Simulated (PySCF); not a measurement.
Isomers of C4H12BP, one conformer each; single-point electronic energies without zero-point terms and without any empirical dispersion term.

Level: PBE0/pcSseg-1 in PySCF, non-relativistic, each on one gas-phase PBE0-D3(BJ)/def2-SVP geometry that isn't relaxed in the solvent. The solvent is an IEF-PCM continuum (Bondi radii, 1.10 Å for H, scaled by 1.2). The model holds no explicit solvent molecules, cavitation or dispersion.

| isomer | relative energy, gas (kJ/mol) | dipole (D) |
| --- | --- | --- |
| `CB(C)P(C)C` | 0.0 | 1.38 |
| `CCCB(C)P` | 23.7 | 1.40 |
| `CB(P)C(C)C` | 31.2 | 1.25 |
| `CC(C)(C)BP` | 76.9 | 0.94 |
| `[PH3+][BH2-]C1CCC1` | 183.3 | 4.02 |

Q: How do the relative energies look in acetone (ε = 20.49)?

A: 
```
              isomer  relative energy, solvent (kJ/mol)  E(solvent) − E(gas) (kJ/mol)  dipole in solvent (D)
        `CB(C)P(C)C`                                0.0                         -11.1                   1.91
          `CCCB(C)P`                               26.7                          -8.0                   1.86
        `CB(P)C(C)C`                               34.3                          -7.9                   1.69
        `CC(C)(C)BP`                               81.3                          -6.7                   1.25
`[PH3+][BH2-]C1CCC1`                              169.3                         -25.0                   5.48
```

The order is unchanged. Conformers: `[CH3:1][B:2]([CH3:3])[P:4]([CH3:5])[CH3:6]` with C1–B2–P4–C5 150°; `[CH3:1][CH2:2][CH2:3][B:4]([CH3:5])[PH2:6]` with C1–C2–C3–B4 -176°, C2–C3–B4–C5 20°, C3–B4–P6–H -138° and -38°; `[CH3:1][B:2]([PH2:3])[CH:4]([CH3:5])[CH3:6]` with C1–B2–P3–H 46° and 147°, C1–B2–C4–C5 147°; `[CH3:1][C:2]([CH3:3])([CH3:4])[BH:5][PH2:6]` with C2–B5–P6–H -48° and -151°; `[PH3+:1][BH2-:2][CH:3]1[CH2:4][CH2:5][CH2:6]1` with P1–B2–C3–C4 -70°. `[PH3+][BH2-]C1CCC1` gains most from the continuum, and it has the largest gas-phase dipole. The gains span 18.3 kJ/mol, the gas-phase energies 183.3 kJ/mol.

Cost: 10 timed runs behind this (PBE0/pcSseg-1 NMR shielding; inputs of 18 atoms) took 19 to 48 s of wall time each (median 38 s), on one thread of various Arm Neoverse processors. The hosts were shared, so the times are rough.
